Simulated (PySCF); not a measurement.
## Computed structure and properties of Dy(Cp)(OH)2

System: Dy(Cp)(OH)2 (singlet in the valence; each metal's 4f electrons, 9 of them, lie in its core potential, out of spins and levels); start: template (C1). Method: PySCF 2.14.0, RKS PBE0, Dy lcecp-1-SVP with ECP55, C def2-SVP, H def2-SVP, O def2-SVP; non-relativistic Hamiltonian with scalar-relativistic core potentials where named; density fitting; no spin-orbit coupling.

Input of the relaxation:

```python
mol = gto.M(atom='''
Dy     0.00000     0.00000    -0.37186
C     -0.60500     1.04790     1.89264
C     -1.18360    -0.25160     1.89264
C     -0.12650    -1.20340     1.89264
C      1.10540    -0.49220     1.89264
C      0.80960     0.89920     1.89264
H     -1.15000     1.99190     1.94264
H     -2.24970    -0.47820     1.94264
H     -0.24040    -2.28740     1.94264
H      2.10120    -0.93550     1.94264
H      1.53900     1.70920     1.94264
O      1.60610     0.00000    -1.80686
H      2.39380    -0.30310    -2.27606
O     -1.60610     0.00000    -1.80686
H     -2.39380     0.30310    -2.27606''',
    basis={'Dy': 'lcecp-1-SVP', 'C': 'def2-SVP', 'H': 'def2-SVP', 'O': 'def2-SVP'},
    ecp={'Dy': 'lcecp-1-SVP'},
    charge=0, spin=0)
mf = dft.RKS(mol, xc='PBE0')
mf.grids.atom_grid = (50, 194)  # f atoms: unpruned, at least (60, 302)
mf = mf.density_fit()  # fitting sets: Dy AutoAux, C def2-universal-JKFIT, H def2-universal-JKFIT, O def2-universal-JKFIT
mf.conv_tol = 1e-08; mf.max_cycle = 55
mf.kernel(dm0)  # dm0: converged density of the start geometry
# quasi-Newton relaxation in Cartesian coordinates to a largest gradient under 0.00045 Eh/bohr, steps kept in the point group
```

Run from Python with OMP_NUM_THREADS=4; the lines above give its settings. Where DIIS fails, smearing, a level shift and second-order steps follow.
It took 4.7 min on 4 threads of Intel(R) Xeon(R) Processor @ 2.50GHz (Skylake/Cascade Lake), with other jobs on the host, from the converged density of the start.

Course of the relaxation:

```
step  energy above end (eV)  largest force component within the symmetry (eV/Å)
   0                 0.5912                                               4.929
   1                 0.3247                                               3.399
   2                 0.1181                                               0.700
   3                 0.0670                                               0.407
   4                 0.0131                                               0.336
   5                 0.0089                                               0.226
   6                 0.0053                                               0.165
   7                 0.0025                                               0.136
   8                 0.0013                                               0.087
   9                 0.0006                                               0.105
  10                 0.0003                                               0.129
  11                 0.0000                                               0.032
  12                 0.0000                                               0.007
```

Relaxed geometry (C1, nearly Cs):

```xyz
15

Dy    0.0044    0.0117   -0.5455
C    -0.6047    1.0435    1.8618
C    -1.1819   -0.2462    1.8654
C    -0.1282   -1.1957    1.8500
C     1.1026   -0.4894    1.8679
C     0.8101    0.8930    1.8641
H    -1.1514    1.9876    1.8888
H    -2.2488   -0.4706    1.8708
H    -0.2441   -2.2807    1.8831
H     2.0984   -0.9334    1.8767
H     1.5431    1.7008    1.8919
O     1.7146   -0.1480   -1.6461
H     2.5343   -0.2197   -2.1314
O    -1.7111    0.1452   -1.6411
H    -2.5371    0.2017   -2.1177
```

```json
{"contact": "Dy1–C4 (Cp)", "Å": "2.686"}
{"contact": "Dy1–O12 (OH)", "Å": "2.040"}
{"contact": "Dy1–O14 (OH)", "Å": "2.040"}
```

On the finer grid (75, 302):

| Item | Value |
| --- | --- |
| HOMO | -6.58 eV |
| LUMO | -1.20 eV |
| Dipole about the centre of mass | 0.74 D |
| Set of Mulliken populations of Dy1 outside the core potential | s 2.19, p 6.37, d 1.37, f 0.08 |
| D3(BJ) dispersion energy (not in the energies) | -0.343 eV |

```json
{"atom": "Dy1", "Mulliken (e)": "0.99", "Löwdin (e)": "0.53", "spin (e)": "0.00"}
{"atom": "C2", "Mulliken (e)": "-0.13", "Löwdin (e)": "-0.08", "spin (e)": "0.00"}
{"atom": "C3", "Mulliken (e)": "-0.07", "Löwdin (e)": "-0.06", "spin (e)": "0.00"}
{"atom": "C4", "Mulliken (e)": "-0.17", "Löwdin (e)": "-0.08", "spin (e)": "0.00"}
{"atom": "C5", "Mulliken (e)": "-0.08", "Löwdin (e)": "-0.07", "spin (e)": "0.00"}
{"atom": "C6", "Mulliken (e)": "-0.13", "Löwdin (e)": "-0.08", "spin (e)": "0.00"}
{"atom": "H7", "Mulliken (e)": "0.05", "Löwdin (e)": "0.05", "spin (e)": "0.00"}
{"atom": "H8", "Mulliken (e)": "0.05", "Löwdin (e)": "0.05", "spin (e)": "0.00"}
{"atom": "H9", "Mulliken (e)": "0.05", "Löwdin (e)": "0.05", "spin (e)": "0.00"}
{"atom": "H10", "Mulliken (e)": "0.05", "Löwdin (e)": "0.05", "spin (e)": "0.00"}
{"atom": "H11", "Mulliken (e)": "0.05", "Löwdin (e)": "0.05", "spin (e)": "0.00"}
{"atom": "O12", "Mulliken (e)": "-0.50", "Löwdin (e)": "-0.29", "spin (e)": "0.00"}
{"atom": "H13", "Mulliken (e)": "0.18", "Löwdin (e)": "0.08", "spin (e)": "0.00"}
{"atom": "O14", "Mulliken (e)": "-0.50", "Löwdin (e)": "-0.29", "spin (e)": "0.00"}
{"atom": "H15", "Mulliken (e)": "0.18", "Löwdin (e)": "0.08", "spin (e)": "0.00"}
```

The 4f levels lie in the core potential and are missing. Their spin isn't counted.

No frequency check is given here.

Taking off one Cp (charge -1, singlet; the rest: singlet) in vacuum, both parts rigid, costs 8.50 eV; the small basis without counterpoise inflates it. Most of it is the attraction of opposite charges; other ways to part are cheaper, and one spin state was tried for the rest.

Rigid scan of Cp along the line from its metal, all other atoms held (where the atom bridges, its other bond changes as well):

```
distance to the ring centre (Å)  energy (eV)
                           2.12        0.699
                           2.22        0.276
                           2.32        0.061
                           2.42        0.000
                           2.52        0.050
                           2.62        0.177
                           2.82        0.576
                           3.12        1.321
                           3.52        2.307
                           4.02        3.334
```

Taking off one OH (charge -1, singlet; the rest: singlet) in vacuum, both parts rigid, costs 11.08 eV; the small basis without counterpoise inflates it. Most of it is the attraction of opposite charges; other ways to part are cheaper, and one spin state was tried for the rest.

Rigid scan of OH along the line from its metal, all other atoms held (where the atom bridges, its other bond changes as well):

distance to O12 (Å), energy (eV) and a bar:
```
     1.74      1.455 #########
     1.84      0.553 ###
     1.94      0.119 #
     2.04      0.000 
     2.14      0.089 #
     2.24      0.311 ##
     2.44      0.962 ######
     2.74      2.084 #############
     3.14      3.443 ######################
     3.64      4.754 ##############################
```

One start shape was tried, so this needn't be the lowest isomer.

An lcecp potential fixes the number of 4f electrons, so in runs with it no electron can move into or out of that shell.
